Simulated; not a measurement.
Values are calculated unless marked as measured or tabulated.
The livermorium anion Lv- inside a hard spherical wall (all orbitals vanish at R), configuration held at [Rn] 5f14 6d10 7s2 7p5 and not refilled when levels cross. Level of theory: scalar-relativistic Kohn-Sham, PBEsol, spin-polarised, spherical densities, finite nucleus; open shells are filled with parallel spins first (spin-orbit coupling, left out, can overturn this in heavy ions); Fermi nuclear charge, rms radius 6.12 fm (estimated from 0.836 A^(1/3) + 0.57 fm) (a radial shooting solver on a logarithmic mesh with Libxc functionals). Eigenvalues in eV for spin up, with the zero of energy where the potential of the charges vanishes at infinity; a dash marks a level that is unbound or too diffuse for the functional's potential to be trusted. A positive occupied level is held by the wall or, in an anion where self-interaction has pushed it up, behind a barrier. The pressure on the wall is -dE/dV.

R (bohr),E (hartree),kinetic (hartree),e(6p),e(6d),e(7s),e(7p),"e(7d, empty)","e(6f, empty)",pressure (GPa)
15,-51633.8527,70685.454,-88.018,-20.039,-15.337,0.248,3.810,4.791,0.00102
12,-51633.8518,70685.459,-87.923,-19.944,-15.245,0.326,4.826,6.474,0.0120
10,-51633.8483,70685.479,-87.697,-19.720,-15.030,0.506,5.885,8.291,0.0794
6,-51633.7190,70686.082,-84.573,-16.672,-12.255,3.153,12.600,16.740,8.40
5,-51633.4826,70687.088,-81.651,-13.888,-9.811,6.076,18.525,21.881,37.3
3.5,-51631.4931,70695.605,-69.710,-2.961,0.613,21.524,46.185,39.614,654
3,-51628.7028,70707.431,-59.501,6.435,11.134,37.843,72.194,53.832,2240
2.5,-51621.0891,70738.225,-40.655,25.171,35.350,74.792,125.27,81.314,9360
2,-51596.7395,70828.788,-2.607,68.935,102.06,170.55,247.96,143.73,50400
1.5,-51499.0770,71159.277,102.57,203.49,330.45,464.29,589.58,322.01,404000

Run times: 10 timed runs behind this took 0.32 to 0.38 s of wall time each (median 0.34 s), on one thread (processor not recorded).
